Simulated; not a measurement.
All-electron atom: the dubnium ion Db+ in [Rn] 5f14 6d2 7s2.

Method: scalar-relativistic Kohn-Sham, BLYP, spin-polarised, spherical densities, point nucleus; open shells are filled with parallel spins first (spin-orbit coupling, left out, can overturn this in heavy ions); computed with a radial shooting solver on a logarithmic mesh with Libxc functionals.

Energy parts (eV):
total: -1075419.88
kinetic: 1366909.45
electron-nucleus: -2815552.12
Hartree: 389699.72
exchange-correlation: -16476.94

Orbitals (lengths in bohr, moments of r in powers of bohr; <r^-3> diverges for s and p1/2; r(max) is where P^2 peaks; r(90%) holds 90 % of the orbital's charge):
orbital	occ.	eigenvalue (eV)	<r^-3>	r(max)	r(90%)	<r^4>
1s down	1	-162397.9	-	0.006166	0.0207	9.178e-08
1s up	1	-162397.9	-	0.006166	0.0207	9.178e-08
2s up	1	-32058.42	-	0.03863	0.0727	0.00001169
2s down	1	-32058.38	-	0.03863	0.0727	0.00001169
2p up	3	-25010.12	85560	0.03476	0.0743	0.00001275
2p down	3	-25010.09	85560	0.03476	0.0743	0.00001275
3s up	1	-8429.393	-	0.1108	0.177	0.0004134
3s down	1	-8429.384	-	0.1108	0.177	0.0004134
3p up	3	-6531.877	21900	0.1176	0.192	0.0005656
3p down	3	-6531.868	21900	0.1176	0.192	0.0005656
3d up	5	-5241.460	2102	0.09689	0.181	0.0004478
3d down	5	-5241.437	2102	0.09689	0.181	0.0004478
4s up	1	-2317.492	-	0.2457	0.367	0.007869
4s down	1	-2317.464	-	0.2457	0.367	0.007869
4p up	3	-1702.928	6165	0.2703	0.409	0.01205
4p down	3	-1702.902	6165	0.2703	0.409	0.01205
4d up	5	-1211.175	552.5	0.2728	0.431	0.01470
4d down	5	-1211.144	552.5	0.2728	0.431	0.01470
4f up	7	-730.2447	128.8	0.2316	0.428	0.01414
4f down	7	-730.2166	128.8	0.2316	0.428	0.01414
5s up	1	-562.2535	-	0.4950	0.723	0.1215
5s down	1	-562.1841	-	0.4950	0.724	0.1215
5p up	3	-362.3488	1663	0.5604	0.836	0.2152
5p down	3	-362.2906	1663	0.5604	0.836	0.2152
5d up	5	-189.5669	127.4	0.6209	0.977	0.3976
5d down	5	-189.5103	127.4	0.6209	0.977	0.3970
6s up	1	-93.0836	-	1.019	1.57	2.686
6s down	1	-92.7105	-	1.018	1.57	2.654
6p up	3	-45.6363	265.8	1.250	2.04	7.536
6p down	3	-44.8907	269.7	1.246	2.03	7.417
5f up	7	-31.9546	17.97	0.7221	1.40	1.817
5f down	7	-31.7522	18.08	0.7218	1.39	1.765
7s up	1	-13.6896	-	2.519	4.15	128.3
7s down	1	-12.8664	-	2.543	4.25	140.6
6d up	2	-10.9155	8.711	1.791	3.51	66.01
6d down	0	-9.9396	8.587	1.786	3.61	74.15
7p up	0	-6.7307	24.86	3.544	5.99	550.0
7p down	0	-6.3476	22.04	3.644	6.19	627.4

The highest occupied level is 6d up at -10.915 eV. Spin moment in Bohr magnetons: 2. The density falls to 0.001 e/bohr^3 at r = 4.51 bohr. For comparison, the ionisation energy in NIST's Atomic Spectra Database is 14 eV (theoretical). In exact Kohn-Sham theory the highest level is minus the ionisation energy, but local and semilocal functionals leave it too shallow, through self-interaction and a potential that decays too fast; potentials with the right tail come closer. Summed over all electrons, <r^2> = 72.10 bohr^2, which gives a Langevin (diamagnetic) susceptibility term of -57.1 x 10^-6 cm^3/mol.

Run time: the run behind this needed 0.58 s of wall time on one thread (processor not recorded).
